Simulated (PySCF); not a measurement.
Level of theory: M06-2X/def2-TZVP // B3LYP-D3(BJ)/def2-SVP in PySCF. Gas-phase values, no solvent. One relaxed conformer stands for a flexible species; it need not be the lowest. Delta-SCF ions had no search for a lower state. Excitations are Tamm–Dancoff values on a coarser integration grid. The basis has no diffuse functions, so Rydberg states are missing or too high.

Reference species (SMILES): `Bc1ccnc2ccccc12` (neutral, multiplicity 1).

The S1 excitation (TDA) is 3.78 eV, the HOMO is -7.98 eV and the vertical ionisation energy (Delta-SCF) comes out as 8.81 eV. The T1 excitation (TDA) comes out as 3.01 eV.

Changed species: `Bc1cnc2ccccc2c1`.

Question: Give the shifts of the S1 excitation (TDA), HOMO, vertical ionisation energy (Delta-SCF) and T1 excitation (TDA).

Answer: the S1 excitation (TDA) rises by 0.43 eV, to 4.21 eV; the HOMO decreases by 0.09 eV, to -8.07 eV; the vertical ionisation energy (Delta-SCF) rises by 0.08 eV, to 8.89 eV; the T1 excitation (TDA) goes up by 0.21 eV, to 3.22 eV.
